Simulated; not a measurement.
`O[SiH]([SiH3])O[SiH3]` + `[AlH3]` → `[AlH2][SiH]([SiH3])O[SiH3]` + H₂O at 400 K and 1 bar (formal exchange of groups at the Si–O bond).

Program: an electronic-structure code. Geometries: PBE0-D4/def2-TZVP. ΔE: electronic, gas phase. CCSD(T)/CBS adds triple-zeta CCSD(T) − MP2 to the extrapolated MP2 energy (def2 sets, frozen cores). This one scheme is used for every species. Each species was taken in one conformer, which may not be the lowest.

```
                     species  CCSD(T)/CBS energy (Eh)  H − E (kJ/mol)  S (J/(mol·K))
     `O[SiH]([SiH3])O[SiH3]`              -1022.52413           249.8          467.3
                    `[AlH3]`               -243.78045            63.6          220.9
`[AlH2][SiH]([SiH3])O[SiH3]`              -1189.88644           252.7          512.7
                         H₂O                -76.37941            69.8          198.6
```

H − E and S are ideal-gas, rigid-rotor, harmonic terms from PBE0-D4/def2-TZVP, for one conformer and one mirror image of each species. 1 Eh = 2625.50 kJ/mol, R = 8.31446 J/(mol·K).

Task: By hand: ΔE, ΔH, ΔS and ΔG.

Result: ΔE = (-1189.88644) + (-76.37941) − (-1022.52413) − (-243.78045) = 0.03873 Eh = 101.7 kJ/mol. Δ(H − E) = 252.7 + 69.8 − 249.8 − 63.6 = 9.1, so ΔH = 110.8 kJ/mol. ΔS = 512.7 + 198.6 − 467.3 − 220.9 = 23.1 J/(mol·K). ΔG = 110.8 − 400 × (23.1)/1000 = 101.6 kJ/mol.

Task: By hand: the equilibrium constant, and the temperature at which ΔG would vanish if ΔH and ΔS stayed fixed.

Result: log₁₀ K = −ΔG/(RT ln 10) = -13.3. ΔG = 0 at ΔH/ΔS = 4797 K, far beyond where these terms or the molecules hold.

ΔH outweighs TΔS. A doubt of 5 kJ/mol in ΔE shifts log₁₀ K by 0.7 here. Other conformers and mirror images would add mixing entropy, several J/(mol·K) or more a flexible species. Modes under 60 cm⁻¹, often nearly free rotors, make the harmonic entropy too high. These are equilibria of isolated gas molecules and say nothing of rates. Largest T1 diagnostic: 0.013 (customary marks: 0.02 for closed shells, 0.045 for open ones).

Wall times of runs on species here (3 to 14 atoms): PBE0-D4/def2-TZVP relaxation (4 runs), 0.8 to 80 s each on 2 to 4 threads, plus one NVIDIA H100 GPU for one of the runs; PBE0-D4/def2-TZVP vibrational analysis (4 runs), 0.8 s to 3 min each on 2 to 4 threads, plus one NVIDIA H100 GPU for one of the runs. The processor was Intel Xeon 6975P-C (where recorded). Some hosts and some GPUs were shared, and the program was a development build.
